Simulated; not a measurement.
Reaction (formal exchange of groups at a Ge–Cl bond): `C[CH2][GeH2][Cl]` + SiH₄ → `C[CH2][GeH2][SiH3]` + HCl

Isolated molecules relaxed with PBE0-D4/def2-TZVP; ΔE leaves out vibrations. CCSD(T)/CBS is the MP2 limit (def2-TZVPP, def2-QZVPP) plus CCSD(T) − MP2 in def2-TZVPP, frozen cores. This one scheme is used for every species. For Ge outer-core shells are correlated without core-valence functions, which leaves a few kJ/mol of doubt a bond. Scalar relativity is left out up to krypton. One conformer a species, not always the lowest.

```json
{"level": "HF/def2-QZVPP", "ΔE (kJ/mol)": "93.5"}
{"level": "MP2/def2-QZVPP", "ΔE (kJ/mol)": "70.7"}
```

Question: What does CCSD(T)/CBS give? (Best estimate.)

Answer: the program gave: +64.4 kJ/mol. The listed levels differ from it by 29.1, 6.3 kJ/mol.

Largest T1 diagnostic among the species: 0.011.

From PBE to PBE0 (25 % exact exchange), in def2-TZVPP and without D4, ΔE moves by +4.4 kJ/mol. In def2-TZVPP, CCSD(T) changes the Hartree–Fock value by −27.9 kJ/mol (the triples alone add −2.1 kJ/mol) and MP2 changes it by −22.1 kJ/mol. The D4 term adds −3.4 kJ/mol with B3LYP and −2.2 kJ/mol with PBE0; it sums over pairs of atoms, weighted by their polarisabilities, and B3LYP, whose exchange is more repulsive, gets the larger term.

B3LYP here is the variant with VWN-RPA as its local correlation; programs differ in this.

CCSD(T)/CBS has its own doubt, a few kJ/mol and more with outer-core shells, so smaller differences from it don't rank the levels.

Wall-clock times of runs on species here (2 to 14 atoms): PBE0-D4/def2-TZVPP single point (4 runs), 0.2 to 2.9 s each on 2 to 4 threads, plus one NVIDIA H100 GPU for one of the runs; MP2/def2-QZVPP single point (2 runs), 10 to 21 s each on 2 to 4 threads, plus one NVIDIA H100 GPU for one of the runs. The processor was AMD EPYC 7R13 (where recorded). Some hosts and some GPUs were shared, and the program was a development build.
